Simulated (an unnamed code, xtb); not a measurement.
One start, two levels: [SeO2Cl]−, start shape: T-shaped, trans O/O.

```xyz
4

Se     0.0281    -0.3921     0.3599
O      0.5249     0.6609     1.4683
O     -0.4686    -1.4451    -0.7484
Cl    -0.0844     1.1763    -1.0797
```
Charge -1, spin multiplicity 1.

With GFN2-xTB as run in xtb the first stationary point (minimum) lies 114.7 kcal/mol below the start; the intended bonds are there, in a shape that is pyramidal, angles summing to 310°; point group Cs.

Question: What does PBE-D3(BJ)/def2-TZVPD, restricted in the unnamed code give from the same start?

Answer: The same connectivity: the first stationary point (minimum) lies 84.4 kcal/mol below the start; the intended bonds are there, in a shape that is pyramidal, angles summing to 318°; point group Cs.
Distances (Å): Se1–O2 1.654, Se1–O3 1.654, Se1–Cl4 2.530; angles (°): O2–Se1–O3 110.6, O2–Se1–Cl4 103.5, O3–Se1–Cl4 103.5. The run left the plane of its flat start without a push: numerical noise or an electronic solution of lower symmetry broke it. Bonds are judged by distance (1.2 times the sum of covalent radii, 1.32 for bridging hydrogen, 1.5 where pieces are held stiffly; atoms across a flat four-ring of two O, N, S or halogen bridges, and doubly bridged s-block atoms, are not joined).
